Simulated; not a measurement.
Results of a calculation; reference values are marked as such.
Species: S+. Configuration: [Ne] 3s2 3p3.

Code: a radial shooting solver on a logarithmic mesh with Libxc functionals. Model: non-relativistic Kohn-Sham, PBE, spin-polarised, spherical densities, point nucleus; open shells are filled with parallel spins first.

Energy parts (eV):
total: -10818.417
kinetic: 10805.353
electron-nucleus: -25581.323
Hartree: 4642.302
exchange-correlation: -684.750

Orbitals (lengths in bohr, moments of r in powers of bohr; r(max) is where P^2 peaks):
orbital  occ.  eigenvalue (eV)   r(max)    <r^2>   <1/r>      <r>
1s up       1        -2409.287  0.06372  0.01273   15.56  0.09730
1s down     1        -2408.846  0.06371  0.01273   15.56  0.09729
2s up       1        -221.9510   0.3899   0.2754   3.046   0.4810
2s down     1        -221.5153   0.3902   0.2750   3.045   0.4809
2p up       3        -168.1208   0.3262   0.2454   2.954   0.4430
2p down     3        -167.5158   0.3267   0.2450   2.952   0.4429
3s up       1         -28.6953    1.400    3.083  0.8370    1.636
3s down     1         -25.2577    1.390    3.153  0.8372    1.649
3p up       3         -17.9208    1.548    4.117  0.7191    1.873
3p down     0         -14.6583    1.551    4.441  0.7039    1.934

The highest occupied level is 3p up at -17.921 eV. The spin density at the nucleus is -0.2764 e/bohr^3 (1s -0.2864, 2s 0.1364, 3s -0.1264), a Fermi contact field of -14.5 T. The density falls to 0.001 e/bohr^3 at r = 3.68 bohr. The electron density at the nucleus is 2676 e/bohr^3. Summed over all electrons, <r^2> = 20.63 bohr^2, which gives a Langevin (diamagnetic) susceptibility term of -16.3 x 10^-6 cm^3/mol. Spin moment in Bohr magnetons: 3. Virial ratio -V/T = 2.00121.

The calculation behind this took 0.19 s of wall time on one thread (processor not recorded).
